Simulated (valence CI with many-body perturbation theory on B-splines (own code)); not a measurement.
The numbers below are computed, except where a source is named.
Cn XLVIII: input, log and results

Level of theory: valence CI with perturbative core correlation (CI+MBPT): five valence electrons over a frozen Dirac-Fock core [Kr] 4d10 4f14, radial functions for each j: 11 s, 11 p, 10 d, 8 f, 5 g, 2 h, with the one-electron correlation potential Σ1 (screened to all orders), the two-electron term Σ2, the three-electron term Σ3, Breit, model QED; selected single and double excitations, second order for the rest, scaled by the run's own slope (own B-spline code, finite nucleus).

Command, and the settings that its task file holds:

```sh
python run_cv.py task.json out
```

```
atom Cn  Z=112  mass_number=285  rms_radius_fm=6.0716
core [Kr] 4d10 4f14
valence 5s2 5p3
avg = 1
basis = M
breit = 1
cap = 32000
capref = 2000
cscale = 1
de = 0.0
dress = 0
eps = 2e-08
extrap = 1
h = 0.27
hh = 1
l2 = 3
lcore = 6
maxit = 60
n2 = 5
natural = 1
nlev = 150
nno = [5, 5, 5, 4, 2, 1]
nroot = 36
nsp = [6, 6, 5, 4, 3, 1]
pt2 = 1
qed = 1
rpa = 1
s1 = 1
s2 = 1
s3 = 1
screen = 1
tol = 2e-05
whole = 1
```

**Question.** Roughly how long does this run take on one core of Intel(R) Xeon(R) Platinum 8259CL CPU @ 2.50GHz (Skylake/Cascade Lake), and how much memory?

**Answer.** 2.4 min on 1 thread of Intel(R) Xeon(R) Platinum 8259CL CPU @ 2.50GHz (Skylake/Cascade Lake), on a shared host, peak memory 1.1 GiB.

Log. The first blocks belong to the next ion, which gives the ionisation energy. Fields: 2J, parity (1 odd), roots, reference size, generating configurations, candidates as configurations/state functions, variational space P, stored matrix elements, Davidson steps; e2 is the range of second-order energies in hartree. The first line gives the box (bohr), its intervals, the orbitals and the steps of their self-consistent field. Window is the range of levels sought, series limit the energy at which the first omitted orbital would enter, core excitation an estimate of the first excitation out of the core, left out the lowest levels not solved, and shifts from estimates the range by which levels moved from their first estimate, all in cm⁻¹.

```
rmax 5.8 intervals 59 orbitals 83 references ['5s2 5p3', '5s2 5p2 5d', '5s 5p4', '5s2 5p2 5f', '5s 5p3 5d'] scf 4 t 2.7
2J=0 par=0 roots 2 ref 16 generators 5 cand 12761/20291 P 2311/3200 nnz 1.4e+06 it 5
2J=0 par=0 roots 2 ref 16 generators 8 cand 14565/24879 P 3356/4826 nnz 2.9e+06 it 5
   second order: generators 12 cand 26053/50516 e2 -0.00004 -0.00001
reference levels 1300, estimated 27, window 3021823 1/cm; series limit 10768713, core excitation 3777279
2J=3 par=1 roots 3 ref 147 generators 6 cand 24397/204202 P 1788/6400 nnz 4.9e+06 it 5
2J=3 par=1 roots 3 ref 147 generators 15 cand 48158/496523 P 6594/29555 nnz 9.5e+07 it 6
   second order: generators 23 cand 66264/892167 e2 -0.00015 -0.00007
2J=3 par=0 roots 3 ref 112 generators 5 cand 25612/188585 P 1615/6397 nnz 4.2e+06 it 4
2J=3 par=0 roots 3 ref 112 generators 14 cand 55931/602396 P 5998/31995 nnz 8.6e+07 it 5
   second order: generators 23 cand 65056/792840 e2 -0.00088 -0.00024
2J=5 par=0 roots 3 ref 126 generators 4 cand 24938/229015 P 1485/6385 nnz 4.2e+06 it 4
2J=5 par=0 roots 3 ref 126 generators 17 cand 67650/910250 P 5558/31991 nnz 7.9e+07 it 5
   second order: generators 28 cand 78485/1243149 e2 -0.00150 -0.00053
2J=5 par=1 roots 2 ref 164 generators 3 cand 21645/158173 P 1595/6395 nnz 4.2e+06 it 4
2J=5 par=1 roots 2 ref 164 generators 14 cand 64502/894725 P 5812/31995 nnz 1e+08 it 5
   second order: generators 24 cand 85974/1472959 e2 -0.00025 -0.00024
2J=1 par=1 roots 1 ref 86 generators 2 cand 12432/50327 P 1939/6395 nnz 6e+06 it 4
2J=1 par=1 roots 1 ref 86 generators 8 cand 34138/186415 P 3928/14164 nnz 2.7e+07 it 5
   second order: generators 14 cand 57745/421080 e2 -0.00010 -0.00010
2J=1 par=0 roots 2 ref 67 generators 4 cand 24928/122075 P 1929/6400 nnz 4.1e+06 it 4
2J=1 par=0 roots 2 ref 67 generators 10 cand 46040/281835 P 7589/31601 nnz 8.2e+07 it 5
   second order: generators 17 cand 56749/384630 e2 -0.00014 -0.00013
left out: unestimated 4384130, estimated 3522589, shifts from estimates -129 to 41
operators 12.3
```

The Davidson iterations converged.

No measured spectrum was set against this ion. As an estimate, large intervals hold to a few tenths of a per cent, small ones and those within an open d or f shell to about a per cent. The list stops below the first excitations out of the core. The start configuration was taken from a lighter ion of the sequence.

- Valence energy: -430.9513 hartree
- Ionisation energy: 1982.1 eV
- Reference configurations for the orbitals: 5s2 5p3, 5s2 5p2 5d, 5s 5p4, 5s2 5p2 5f, 5s 5p3 5d
- Radial orbitals: 83
- Box radius: 5.831 bohr
- Largest variational space: 31995
- Lowest levels: (5s^2 5p1/2^2 5p3/2) J=3/2 0.00, (5s^2 5p1/2^2 5d3/2) J=3/2 169.83, (5s^2 5p1/2^2 5d5/2) J=5/2 220.85, (5s^2 5p1/2 5p3/2^2) J=3/2 262.93, (5s^2 5p1/2 5p3/2^2) J=5/2 267.26, (5s^2 5p1/2 5p3/2^2) J=1/2 273.43 eV

Levels are named by their leading jj configuration (3d3/2^4 stands for four electrons in 3d with j = 3/2), which in mixed levels can hold well under half, so a name can repeat and another be missing.
